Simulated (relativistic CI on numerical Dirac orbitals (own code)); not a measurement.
# Inner-shell lines of Ho LIII

These numbers are calculated, not measured: Dirac-Coulomb-Breit CI, KLI orbitals optimised for each configuration, a model potential for QED, unscaled Slater integrals (own radial code, finite nucleus).

Configuration list (outside the closed core 1s2 2s2): 2p6 3s2 3p3, 2p5 3s2 3p3 3d, 2p5 3s2 3p3 4s, 2p5 3s2 3p3 4d, 2p6 3s 3p4, 2p5 3s 3p4 4s. Levels of other configurations are missing.

The table holds the strongest lines. The upper levels have an inner-shell vacancy. Auger decay, open to those above the ionisation limit, is not computed, and radiative decays to configurations outside the model are missing too. Absolute energies can be off by a few tenths of a per cent, so close lines can change order. LS names give the leading component, which can be well under half, for lower levels too. Brackets number the levels in order of energy.

| λ (Å) | Upper | Lower | A (s⁻¹) | gA (s⁻¹) |
| --- | --- | --- | --- | --- |
| 1.73153 | 2p5 3s2 3p3 3d 2D_5/2 [35] | 2p6 3s2 3p3 2P°_3/2 [1] | 3.40e+14 | 2.04e+15 |
| 1.73074 | 2p5 3s2 3p3 3d 2D_5/2 [89] | 2p6 3s2 3p3 4S°_3/2 [2] | 4.29e+14 | 2.57e+15 |
| 1.72825 | 2p5 3s2 3p3 3d 2D_5/2 [139] | 2p6 3s2 3p3 2P°_3/2 [8] | 1.17e+15 | 7.02e+15 |
| 1.7276 | 2p5 3s2 3p3 3d 2D_5/2 [37] | 2p6 3s2 3p3 2P°_3/2 [1] | 1.11e+15 | 6.67e+15 |
| 1.72746 | 2p5 3s2 3p3 3d 2F_7/2 [106] | 2p6 3s2 3p3 2D°_5/2 [3] | 7.99e+14 | 6.39e+15 |
| 1.72721 | 2p5 3s2 3p3 3d 2P_3/2 [38] | 2p6 3s2 3p3 2P°_3/2 [1] | 1.52e+15 | 6.07e+15 |
| 1.72666 | 2p5 3s2 3p3 3d 2P_1/2 [112] | 2p6 3s2 3p3 2P°_1/2 [4] | 1.67e+15 | 3.34e+15 |
| 1.72659 | 2p5 3s2 3p3 3d 2D_3/2 [113] | 2p6 3s2 3p3 2P°_1/2 [4] | 1.50e+15 | 5.98e+15 |
| 1.72655 | 2p5 3s2 3p3 3d 4P_5/2 [103] | 2p6 3s2 3p3 4S°_3/2 [2] | 6.55e+14 | 3.93e+15 |
| 1.72613 | 2p5 3s2 3p3 3d 2D_5/2 [109] | 2p6 3s2 3p3 2D°_5/2 [3] | 3.09e+14 | 1.85e+15 |
| 1.72601 | 2p5 3s2 3p3 3d 4P_1/2 [39] | 2p6 3s2 3p3 2P°_3/2 [1] | 1.52e+15 | 3.05e+15 |
| 1.7254 | 2p5 3s2 3p3 3d 2D_5/2 [110] | 2p6 3s2 3p3 2D°_5/2 [3] | 1.18e+15 | 7.07e+15 |
| 1.72513 | 2p5 3s2 3p3 3d 4P_3/2 [104] | 2p6 3s2 3p3 4S°_3/2 [2] | 1.19e+15 | 4.77e+15 |
| 1.7251 | 2p5 3s2 3p3 3d 2P_3/2 [141] | 2p6 3s2 3p3 2P°_3/2 [8] | 1.67e+15 | 6.67e+15 |
| 1.72491 | 2p5 3s2 3p3 3d 2P_3/2 [111] | 2p6 3s2 3p3 2D°_5/2 [3] | 1.48e+15 | 5.91e+15 |
| 1.72445 | 2p5 3s2 3p3 3d 4P_1/2 [107] | 2p6 3s2 3p3 4S°_3/2 [2] | 1.42e+15 | 2.84e+15 |
| 1.72299 | 2p5 3s2 3p3 3d 2P_1/2 [143] | 2p6 3s2 3p3 2P°_3/2 [8] | 1.26e+15 | 2.52e+15 |
| 1.72255 | 2p5 3s2 3p3 3d 2D_5/2 [144] | 2p6 3s2 3p3 2P°_3/2 [8] | 4.99e+14 | 2.99e+15 |
| 1.72225 | 2p5 3s2 3p3 3d 2F_7/2 [115] | 2p6 3s2 3p3 2D°_5/2 [3] | 4.42e+14 | 3.53e+15 |
| 1.55513 | 2p5 3s2 3p3 3d 2F_7/2 [169] | 2p6 3s2 3p3 2D°_5/2 [3] | 7.35e+14 | 5.88e+15 |
| 1.55508 | 2p5 3s2 3p3 3d 4P_3/2 [167] | 2p6 3s2 3p3 4S°_3/2 [2] | 7.83e+14 | 3.13e+15 |
| 1.55432 | 2p5 3s2 3p3 3d 2D_3/2 [149] | 2p6 3s2 3p3 2P°_3/2 [1] | 9.81e+14 | 3.92e+15 |
| 1.55403 | 2p5 3s2 3p3 3d 2F_5/2 [168] | 2p6 3s2 3p3 4S°_3/2 [2] | 4.38e+14 | 2.63e+15 |
| 1.5539 | 2p5 3s2 3p3 3d 4P_1/2 [206] | 2p6 3s2 3p3 2P°_3/2 [8] | 9.61e+14 | 1.92e+15 |
| 1.55384 | 2p5 3s2 3p3 3d 2D_5/2 [150] | 2p6 3s2 3p3 2P°_3/2 [1] | 9.83e+14 | 5.90e+15 |
| 1.55326 | 2p5 3s2 3p3 3d 4P_1/2 [151] | 2p6 3s2 3p3 2P°_3/2 [1] | 1.04e+15 | 2.08e+15 |
| 1.55157 | 2p5 3s2 3p3 3d 2D_5/2 [207] | 2p6 3s2 3p3 2P°_3/2 [8] | 9.94e+14 | 5.96e+15 |
| 1.55156 | 2p5 3s2 3p3 3d 2P_3/2 [208] | 2p6 3s2 3p3 2P°_3/2 [8] | 9.31e+14 | 3.72e+15 |
| 1.55068 | 2p5 3s2 3p3 3d 4D_5/2 [178] | 2p6 3s2 3p3 2D°_5/2 [3] | 3.12e+14 | 1.87e+15 |
| 1.55003 | 2p5 3s2 3p3 3d 2D_5/2 [173] | 2p6 3s2 3p3 4S°_3/2 [2] | 5.18e+14 | 3.11e+15 |
| 1.55001 | 2p5 3s2 3p3 3d 2F_7/2 [181] | 2p6 3s2 3p3 2D°_5/2 [3] | 2.60e+14 | 2.08e+15 |
| 1.34422 | 2p5 3s2 3p3 4d 2F_7/2 [346] | 2p6 3s2 3p3 2D°_5/2 [3] | 2.82e+14 | 2.26e+15 |
| 1.34358 | 2p5 3s2 3p3 4d 2D_5/2 [347] | 2p6 3s2 3p3 2D°_5/2 [3] | 4.10e+14 | 2.46e+15 |
| 1.34333 | 2p5 3s2 3p3 4d 2P_3/2 [348] | 2p6 3s2 3p3 2D°_5/2 [3] | 4.94e+14 | 1.98e+15 |
| 1.33979 | 2p5 3s2 3p3 4d 2D_5/2 [423] | 2p6 3s2 3p3 2P°_3/2 [8] | 3.03e+14 | 1.82e+15 |

Run time: the run behind this took 1.5 s (wall time) on one thread (processor not recorded).
